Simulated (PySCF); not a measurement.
**$^{15}$N chemical shifts**

PySCF calculation with GFN2-xTB geometry and σ from GIAO-PBE0/pcSseg-1; non-relativistic, equivalent nuclei averaged, in vacuum, a single conformation.

Shieldings were converted by a linear fit to measured shifts: $^{15}$N: δ = -148.07 − 0.921σ (rms 6.3 ppm, 71 shifts vs CH3NO2, solution or neat liquid). Occasional misses reach two or three times the rms, and more in compound classes unlike the fitted ones.

**Question.** Give the $^{15}$N shifts of `CO[SiH2][C@@H]1C[C@H]1C#N`, `C[C@@H]1C=C(C(N)=O)[SiH2]1`, `C=C1CN[Si@H]1C(C)=O`, `N[SiH](N)CC(F)=C(F)F`.

**Answer.** 
| compound | environment | δ (ppm) |
| --- | --- | --- |
| CO[SiH2][C@@H]1C[C@H]1C#N | nitrile nitrogen | -127.0 |
| C[C@@H]1C=C(C(N)=O)[SiH2]1 | amide-type nitrogen | -297.4 |
| C=C1CN[Si@H]1C(C)=O | nitrogen bonded to C, Si, H, in a 4-membered ring | -362.8 |
| N[SiH](N)CC(F)=C(F)F | nitrogen bonded to Si, 2 H (×2) | -377.6 |

**Question.** Match the shifts -19.8, -119.1, -229.0, -290.2, -320.5, -364.1 ppm to `N#C[C@@H]1COCC[SiH2]1`, `C[Si@H]1C=C(C(N)=O)C1`, `CC(=O)[SiH2]N1C=CC1`, `CC(=O)[Si@@H]1C=CCN1`, `CC(/C=N/[SiH3])=C\C=O`, `CO[SiH2]n1cccc1`.

**Answer.** -19.8: CC(/C=N/[SiH3])=C\C=O (imine nitrogen); -119.1: N#C[C@@H]1COCC[SiH2]1 (nitrile nitrogen); -229.0: CO[SiH2]n1cccc1 (pyrrole-type ring nitrogen); -290.2: C[Si@H]1C=C(C(N)=O)C1 (amide-type nitrogen); -320.5: CC(=O)[SiH2]N1C=CC1 (enamine nitrogen); -364.1: CC(=O)[Si@@H]1C=CCN1 (nitrogen bonded to C, Si, H, in a 5-membered ring).

Timing: 10 timed runs behind this (PBE0/pcSseg-1 NMR shielding; inputs of 16 to 17 atoms) needed 32 to 70 s of wall time each (median 54 s), on one thread of Arm Neoverse N1 or Arm Neoverse V1. The hosts were shared with other jobs.
